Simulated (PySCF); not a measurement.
**Removing the step error of a finite difference**

System: C3H4BClO, singlet, at a GFN2-xTB geometry. Level: B3LYP/6-31G, polarisability (PySCF). Sums are taken with unrounded values, so a last digit can differ.

Second differences of the energy in a field along z gave a polarisability along z of 46.649 bohr³ at step 0.005 and 46.690 bohr³ at step 0.02 (atomic units).

Extrapolate to zero step.

The leading error of a symmetric difference goes as h², so A(h) = A0 + c h². Then c = (46.690 - (46.649))/(0.02² - 0.005²) = 109 (atomic units) and A0 = 46.649 - c × 0.005² = 46.646 bohr³. The analytic value from the same program and level is 46.646 bohr³: the smaller step missed it by 0.003, the extrapolation by 0.000.
